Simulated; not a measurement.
A set of 12 reactions (redistribution), with CCSD(T)/CBS values in kJ/mol:

```csv
reaction,ΔE
`[SiH3][SiH2][GaH2]` + `FC1[SiH2][Te]1` → `[SiH3]C1[SiH2][Te]1` + `F[SiH2][GaH2]`,-239.2
`B[SiH2][SiH2]O` + `[SiH3]CSCS` → `O[SiH2]SC[SiH3]` + `B[SiH2]CS`,-99.8
`CSBO` + `C[CH2][Sn][CH2]C` → `CSB(C)O` + `C[CH2][Sn][CH3]`,-62.5
`C[Si](C)(C)[N]([GeH3])[Si](C)(C)C` + `CC(C)(C)[N]([GeH3])c1ccccc1` → `CC(C)(C)[N]([GeH3])[Si](C)(C)C` + `C[Si](C)(C)[N]([GeH3])c1ccccc1`,19.0
`[NH2][Hf]([NH2])([F])[Cl]` + `[O]=[W]([OH])([F])([F])[Cl]` → `[NH2][Hf]([NH2])([OH])[Cl]` + `[O]=[W]([F])([F])([F])[Cl]`,20.8
`[OH][Ga]([OH])[O][SiH3]` + `BCB` → `[OH][GaH][OH]` + `BC(B)O[SiH3]`,169.8
`C[SiH](N)[AlH2]` + `N[SiH](F)BCl` → `C[SiH](N)[AlH][Cl]` + `B[SiH](N)F`,-77.1
`[CH3][SnH2][BH][SiH3]` + `C[Se][SiH2]O` → `[CH3][SnH2][SiH2]O` + `C[Se]B[SiH3]`,-64.3
`B[SiH2][SiH2]O` + `O=C[SiH2][SiH2]F` → `O[SiH2][SiH2][SiH2]F` + `B[SiH2]C=O`,-0.5
`CB(O)[SeH]` + `[NH]=[Nb]([NH2])([F])[Cl]` → `NB(O)[SeH]` + `[CH3][Nb](=[NH])([F])[Cl]`,22.0
`OC([SiH3])S` + `[SiH3]O[SiH2]BS` → `[SiH3][SiH2]BS` + `OC(S)O[SiH3]`,126.9
`O[Si](O)(O)[O][Al]([F])[Cl]` + `O=C=N[SiH2]O` → `O=C=[N][Al]([F])[Cl]` + `O[SiH2]O[Si](O)(O)O`,-11.0
```

Calculated with an electronic-structure code (gas phase, PBE0-D4/def2-TZVP geometries, no zero-point term in ΔE). CCSD(T)/CBS is the MP2 limit (def2-TZVPP, def2-QZVPP) plus CCSD(T) − MP2 in def2-TZVPP, frozen cores. DFT in def2-TZVPP. def2 core potentials past Kr. For Ga, Ge, Hf, Nb, Se, Sn, Te, W outer-core shells are correlated without core-valence functions, which leaves a few kJ/mol of doubt a bond. Scalar relativity is left out up to krypton. Each species was taken in one conformer, which may not be the lowest.

Task: Give the mean, mean absolute and largest difference (level minus CCSD(T)/CBS, kJ/mol) for: PBE-D4, r2SCAN-D4, PBE0-D4, ωB97X-V, ωB97M-V, PBE, r2SCAN, PBE0, SCS-MP2/def2-TZVPP, CCSD(T)/def2-TZVPP, MP2/def2-QZVPP, SCS-MP2/def2-QZVPP, HF/CBS(def2), CCSD/CBS(def2). (Best estimate.)

Result: Computed: 
```
             level  mean  mean absolute  largest
            PBE-D4   0.4           13.0     46.0
         r2SCAN-D4  -0.9            6.7     24.7
           PBE0-D4  -0.2            8.0     30.2
           ωB97X-V  -0.3            3.9     15.2
           ωB97M-V  -1.5            3.1    -12.2
               PBE   0.7           13.5     48.6
            r2SCAN  -0.9            6.7     25.3
              PBE0   0.0            8.4     32.4
SCS-MP2/def2-TZVPP   0.5            3.6    -11.3
CCSD(T)/def2-TZVPP   0.5            2.2      6.3
    MP2/def2-QZVPP  -0.5            4.6    -19.3
SCS-MP2/def2-QZVPP   0.2            4.6    -16.1
      HF/CBS(def2)   0.0            8.7    -15.1
    CCSD/CBS(def2)  -0.1            2.2     -4.2
```

The largest T1 diagnostic in the set is 0.021, for `[O]=[W]([OH])([F])([F])[Cl]` (customary mark 0.02).

CCSD(T)/CBS is a level of theory with its own doubt, and the functionals carry their triple-zeta basis error, so these figures describe this set and don't rank the functionals.

Wall times of runs on species here (6 to 31 atoms): PBE-D4/def2-TZVPP single point (47 runs), 1 to 12 s each on 2 to 11 threads, plus one NVIDIA H100 GPU for 6 of the runs; r2SCAN-D4/def2-TZVPP single point (47 runs), 2 to 16 s each on 2 to 11 threads, plus one NVIDIA H100 GPU for 6 of the runs; B97M-V/def2-TZVPP single point (33 runs), 3.2 to 24 s each on 2 to 11 threads, plus one NVIDIA H100 GPU for 5 of the runs; wB97M-V/def2-TZVPP single point (47 runs), 4 to 38 s each on 2 to 11 threads, plus one NVIDIA H100 GPU for 6 of the runs; PBE0-D4/def2-TZVP relaxation (47 runs), 10 s to 3.9 min each on 2 to 11 threads, plus one NVIDIA H100 GPU for 8 of the runs; CCSD(T)/def2-TZVPP single point (47 runs), 6.5 s to 10 min each on 2 to 11 threads, plus one NVIDIA H100 GPU for 8 of the runs. They ran on various AMD EPYC, Arm Neoverse and Intel Xeon processors (where recorded). Some hosts and some GPUs were shared, so the times are rough. The program was a development build.
